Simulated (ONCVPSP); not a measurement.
curium: one change to an ONCV potential, before and after

* Element: curium (Cm)
* Generator: ONCVPSP 4.0.1
* Type: optimised norm-conserving Vanderbilt (ONCV)
* Functional: PBE
* Relativity: scalar-relativistic
* Frozen core: [Xe] 4f14 5d10
* Valence charge: 18
* Reference configuration: 5f6 6s2 6p6 6d2 7s2
* Partial waves: 6s+7s: rc 1.95 bohr, ncon 4, nbas 8, qcut 5.5 1/bohr, 2 projectors; 6p: rc 2.60 bohr, ncon 3, nbas 8, qcut 4.5 1/bohr, 3 projectors, debl 1.5 Ha; 6d: rc 4.00 bohr, ncon 4, nbas 8, qcut 4.5 1/bohr, 2 projectors, debl 0.8 Ha; 5f: rc 1.00 bohr, ncon 4, nbas 7, qcut 11.8 1/bohr, 2 projectors, debl 1.4 Ha
* Local potential: polynomial inside 0.75 bohr (lpopt 5, dvloc0 1 Ha)
* Core correction: Teter function, fcfact 5, rcfact 1.1

Change: core correction Teter function, fcfact 5, rcfact 1.9.

Cutoffs: the cutoffs (Ha) at which the residual kinetic energy of the hardest occupied pseudo-wave falls to 1 and 0.1 mHa per electron; they do not see the model core or the augmentation charge, which bear on the density cutoff. Errors are all-electron minus pseudo energies relative to the spin-unpolarised reference configuration.

Problem. What does the change do?

Solution. The potential gets neither clearly harder nor softer (95 Ha and 190 Ha → 95 Ha and 190 Ha); both files keep a bound ghost (d, p, s); of the 4 tests that both files solve, the error grows in 4 and shrinks in 0 by more than 15 % and 0.3 meV (median size 111.0 → 188.0 meV). A model core, the more so a compact one, raises the density cutoff, which this test does not measure.

```tsv
quantity	base	changed
cutoff, loose	95 Ha	95 Ha
cutoff, tight	190 Ha	190 Ha
bound ghosts	s, p, d	s, p, d
GHOST(+) flags under 300 eV	s at 22.0 eV, p at 173.5 eV	s at 22.0 eV, p at 173.5 eV
error for 5f7 6s2 6p6 6d1 7s2, meV [ΔE -6.30 eV]	-116	-138
error for 5f7 6s2 6p6 6d1 7s1, meV [ΔE 0.84 eV]	-106	-149
error for 5f7 6s2 6p6 6d1 7s0, meV [ΔE 13.67 eV]	-97	-227
error for 5f8 6s2 6p6 6d1 7s0, meV [ΔE -0.72 eV]	-170	-286
s: phases at 1.98 bohr within 0.05 rad from the reference energy up to (Ha; the scan ends near 5)	0.7	0.7
p: phases at 2.64 bohr within 0.05 rad from the reference energy up to (Ha; the scan ends near 5)	4.8	4.8
d: phases at 4.06 bohr within 0.05 rad from the reference energy up to (Ha; the scan ends near 5)	2.0	2.0
f: phases at 1.01 bohr within 0.05 rad from the reference energy up to (Ha; the scan ends near 5)	to the end of the scan	to the end of the scan
rms error of d²Exc/dni dnj with the model core, mHa	2.49	4.07
```

 A true bound ghost makes a file unfit for plane-wave use even where its test errors are small: the radial tests pick states by their node count and pass the ghost by.

Of two timed runs behind this, the shorter needed 9.2 s of wall time and the longer 10 s, on one thread (processor not recorded).
